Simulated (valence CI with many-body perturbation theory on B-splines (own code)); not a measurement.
## Ra⁷⁴⁺: key properties

Computed by configuration interaction combined with many-body perturbation theory (CI+MBPT): four valence electrons over a frozen Dirac-Fock core [Ne], a basis of 11 s, 11 p, 10 d, 8 f, 5 g, 2 h functions for each j, with the one-electron correlation potential Σ1 (screened to all orders), the two-electron term Σ2, the three-electron term Σ3, Breit, model QED; selected single and double excitations, second order for the rest, scaled by the run's own slope (own B-spline code, finite nucleus).

The last digits are not significant, and no measured levels were compared; by estimate large intervals hold to a few tenths of a per cent, small ones and those within an open d or f shell to about a per cent. Among the levels kept, up to 590 cm⁻¹ of a level comes from second order outside the variational space, and about a tenth of that is noise between levels of different J, which matters for small intervals.

Levels are named by their leading jj configuration (3d3/2^4 stands for four electrons in 3d with j = 3/2), which in mixed levels can hold well under half, so a name can repeat and another be missing.

Rates and lifetimes use the calculated energies. Strong lines usually hold to 10 to 20 %, long lifetimes can be off by a factor of two.

Problem. What is the ground level?

Solution. (3s^2 3p1/2^2) J=0, composition 68 % 3s2 3p2 3P + 32 % 3s2 3p2 1S.

Problem. Where does the other parity begin?

Solution. At (3s 3p1/2^2 3p3/2) J=2, 8451.4 × 10³ cm⁻¹.

Problem. What is the ionisation energy?

Solution. 10188 eV; NIST lists 10190 ± 90 eV (theoretical).

Problem. How well does LS coupling describe the low levels?

Solution. Among the lowest 20 levels the leading LS term, summed over configurations, holds 58 % on average. For single configurations the figures are 54 % in LS and 93 % in jj coupling. Terms mix most in the J = 2 level at 12468 × 10³ cm⁻¹, where the leading one holds 26 %.

Problem. Name the longest-lived excited levels whose lifetime is computed, and their main decay.

Solution. (3s^2 3p1/2 3p3/2) J=2 at 6714.7 × 10³ cm⁻¹ lives 7.63 ns, mostly by E2 to (3s^2 3p1/2^2) J=0; (3s^2 3p1/2 3p3/2) J=1 at 6625.4 × 10³ cm⁻¹ lives 299 ps, mostly by M1 to (3s^2 3p1/2^2) J=0.

A run of the calculation behind this took 1.8 min of wall time on one thread of Arm Neoverse V2. The host was shared with other jobs.
